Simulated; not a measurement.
Values are calculated unless marked as measured or tabulated.
All-electron atom: the berkelium ion Bk3+ in [Rn] 5f8.

Code: a radial shooting solver on a logarithmic mesh with Libxc functionals. Model: scalar-relativistic Kohn-Sham, BLYP, spin-polarised, spherical densities, finite nucleus; open shells are filled with parallel spins first (spin-orbit coupling, left out, can overturn this in heavy ions); Fermi nuclear charge, rms radius 5.82 fm (estimated from 0.836 A^(1/3) + 0.57 fm).

Energy parts (eV):
| part | energy |
|---|---|
| total | -872071.97 |
| kinetic | 1048791.50 |
| electron-nucleus | -2226181.94 |
| Hartree | 319479.50 |
| exchange-correlation | -14161.03 |

Orbitals (lengths in bohr, moments of r in powers of bohr; <r^-3> diverges for s and p1/2):
1s up: occ. 1; eigenvalue (eV) -132097.5; <1/r> 135.3
1s down: occ. 1; eigenvalue (eV) -132097.5; <1/r> 135.3
2s up: occ. 1; eigenvalue (eV) -25238.23; <1/r> 31.93
2s down: occ. 1; eigenvalue (eV) -25238.21; <1/r> 31.93
2p up: occ. 3; eigenvalue (eV) -20572.00; <r^-3> 59700; <1/r> 25.86
2p down: occ. 3; eigenvalue (eV) -20571.98; <r^-3> 59700; <1/r> 25.86
3s up: occ. 1; eigenvalue (eV) -6501.258; <1/r> 11.71
3s down: occ. 1; eigenvalue (eV) -6500.493; <1/r> 11.71
3p up: occ. 3; eigenvalue (eV) -5221.646; <r^-3> 14790; <1/r> 10.02
3p down: occ. 3; eigenvalue (eV) -5220.839; <r^-3> 14790; <1/r> 10.02
3d up: occ. 5; eigenvalue (eV) -4197.824; <r^-3> 1561; <1/r> 9.237
3d down: occ. 5; eigenvalue (eV) -4197.189; <r^-3> 1562; <1/r> 9.237
4s up: occ. 1; eigenvalue (eV) -1727.499; <1/r> 5.129
4s down: occ. 1; eigenvalue (eV) -1727.006; <1/r> 5.128
4p up: occ. 3; eigenvalue (eV) -1310.228; <r^-3> 4000; <1/r> 4.448
4p down: occ. 3; eigenvalue (eV) -1309.818; <r^-3> 3998; <1/r> 4.448
4d up: occ. 5; eigenvalue (eV) -920.7457; <r^-3> 389.1; <1/r> 4.016
4d down: occ. 5; eigenvalue (eV) -920.2887; <r^-3> 389.0; <1/r> 4.016
4f up: occ. 7; eigenvalue (eV) -519.4957; <r^-3> 88.90; <1/r> 3.677
4f down: occ. 7; eigenvalue (eV) -518.7649; <r^-3> 88.89; <1/r> 3.678
5s up: occ. 1; eigenvalue (eV) -414.9437; <1/r> 2.353
5s down: occ. 1; eigenvalue (eV) -412.5629; <1/r> 2.360
5p up: occ. 3; eigenvalue (eV) -282.7544; <r^-3> 1002; <1/r> 2.012
5p down: occ. 3; eigenvalue (eV) -279.6971; <r^-3> 1011; <1/r> 2.019
5d up: occ. 5; eigenvalue (eV) -151.8374; <r^-3> 81.21; <1/r> 1.685
5d down: occ. 5; eigenvalue (eV) -148.2494; <r^-3> 81.97; <1/r> 1.691
5f up: occ. 7; eigenvalue (eV) -32.9747; <r^-3> 9.570; <1/r> 1.148
5f down: occ. 1; eigenvalue (eV) -29.5218; <r^-3> 9.312; <1/r> 1.129
6s up: occ. 1; eigenvalue (eV) -83.3358; <1/r> 1.013
6s down: occ. 1; eigenvalue (eV) -80.1805; <1/r> 1.002
6p up: occ. 3; eigenvalue (eV) -51.3046; <r^-3> 165.2; <1/r> 0.7999
6p down: occ. 3; eigenvalue (eV) -49.0326; <r^-3> 156.7; <1/r> 0.7843
6d up: occ. 0; eigenvalue (eV) -23.7151; <r^-3> 7.299; <1/r> 0.5307
6d down: occ. 0; eigenvalue (eV) -22.7048; <r^-3> 6.546; <1/r> 0.5117
7s up: occ. 0; eigenvalue (eV) -24.0716; <1/r> 0.4157
7s down: occ. 0; eigenvalue (eV) -23.5370; <1/r> 0.4084

The highest occupied level is 5f down at -29.522 eV. The spin density at the nucleus is -20.23 e/bohr^3 (1s 0.04, 2s -3.17, 3s -22.97, 4s 21.87, 5s -83.94, 6s 67.93). The electron density at the nucleus is 1.055e+07 e/bohr^3 (large components only).

Time and hardware: the run behind this took 0.35 s of wall time on one thread (processor not recorded).
